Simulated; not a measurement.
The gradient vanishes at this geometry of CH2Si (point group C∞v).

```xyz
4

C     -0.8785     0.1877    -0.0055
Si     0.6884    -0.1471     0.0043
H     -1.9274     0.4118    -0.0121
H      2.1175    -0.4523     0.0133
```
Charge 0, spin multiplicity 1.

**Question.** Minimum or saddle, according to frozen-core CCSD(T)/def2-TZVP, restricted as run?

**Answer.** Saddle of order 2, 492i, 492i cm⁻¹. Vibrational wavenumbers (cm⁻¹): 492i, 492i, 625, 625, 1219, 2361, 3357. The lowest imaginary mode moves mainly H4, H3. Stepping along it and relaxing lowers the energy by 0.343 eV: the bonds are kept (that point against this one: C–Si 1.66 against 1.60 Å; sorted bond angles differing by up to 55°), and the point group is then Cs (minimum). Another start of this set ends 1.53 eV lower than the final point (bonds 2 C–H, 1 C–Si; C2v). The log notes that the restricted HF determinant, a minimum among restricted ones, is lowered by spin polarisation, as is common in HF with low-lying triplets, stretched bonds or diradicals. The multiplicity was held at 1; other spin states were not compared, and one may lie lower. At the end point: The T1 diagnostic is 0.059, a warning sign for a single-reference method.
